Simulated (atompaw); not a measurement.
## Br (Z = 35): PAW (atompaw) pseudisation with LDA (PW92), scalar-relativistic reference atom.

- Element: bromine
- Generator: atompaw 4.2.0.5
- Type: PAW
- Functional: LDA (PW92)
- Relativity: scalar-relativistic
- Frozen core: [Ar]
- Valence charge: 17
- Reference configuration: 3d10 4s2 4p5
- Partial waves: 4s (bound); 4s channel at 0.8 Ry; 4p (bound); 4p channel at -0.1 Ry; 3d (bound); 3d channel at -4.5 Ry
- Local potential: bessel scheme, radius 1.30 bohr
- Core correction: smooth core density matched at 0.80 bohr
- Augmentation charge: sinc compensation charge, radius 1.10 bohr; PAW radius 1.35 bohr; waves and projectors: bloechl

All-electron outer shells of the reference configuration (LDA (PW92), scalar-relativistic, ld1.x):

```csv
shell,level (eV),outermost node (bohr),outermost maximum (bohr)
3s,-237.19,0.23,0.48
3p,-173.21,0.21,0.48
3d,-67.00,–,0.43
4s,-20.32,0.67,1.41
4p,-8.00,0.70,1.66
```

Task: Does the generator finish with these settings?

Result: No. atompaw 4.2.0.5 stopped with "atompaw: terminating projector 1000": the iteration for the Blöchl projector did not settle.

Run time: the atompaw run behind this lasted 3.8 s of wall time on one thread (processor not recorded).
